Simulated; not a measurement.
Np, 93 electrons, occupied as [Hg] 5f4 6p5 6d1 7s2 7d1 (not the ground configuration).

All-electron calculation, scalar-relativistic Kohn-Sham, LDA (Slater exchange, Perdew-Wang correlation), spin-unpolarised, spherical densities, finite nucleus; Fermi nuclear charge, rms radius 5.7436 fm. Program: a radial shooting solver on a logarithmic mesh with Libxc functionals.

Energy parts (hartree):
part                       energy
total                 -28733.1099
kinetic                33886.8450
electron-nucleus      -72809.8265
Hartree                10656.3883
exchange-correlation    -466.5168

Orbitals (lengths in bohr, moments of r in powers of bohr; <r^-3> diverges for s and p1/2):
orbital,occ.,eigenvalue (hartree),<r^-3>,<r>
1s,2,-4371.148,-,0.01345
2s,2,-821.1030,-,0.05643
2p,6,-680.4620,49690,0.05270
3s,2,-208.2987,-,0.1456
3p,6,-169.3416,12100,0.1500
3d,10,-135.9234,1333,0.1365
4s,2,-53.62740,-,0.3150
4p,6,-40.89678,3202,0.3397
4d,10,-28.23126,322.1,0.3522
4f,14,-14.86764,72.30,0.3474
5s,2,-12.23273,-,0.6526
5p,6,-8.25694,772.3,0.7352
5d,10,-4.11690,63.48,0.8612
6s,2,-2.09618,-,1.426
6p,5,-1.12477,129.1,1.749
5f,4,-0.41614,6.496,1.349
7s,2,-0.29691,-,3.554
6d,1,-0.26230,5.381,2.727
7d,1,-0.02698,0.2420,10.75

The highest occupied level is 7d at -0.734 eV. The electron density at the nucleus is 7.433e+06 e/bohr^3 (large components only). The density falls to 0.001 e/bohr^3 at r = 5.03 bohr.

Run time: the run behind this took 0.26 s (wall time) on one thread (processor not recorded).
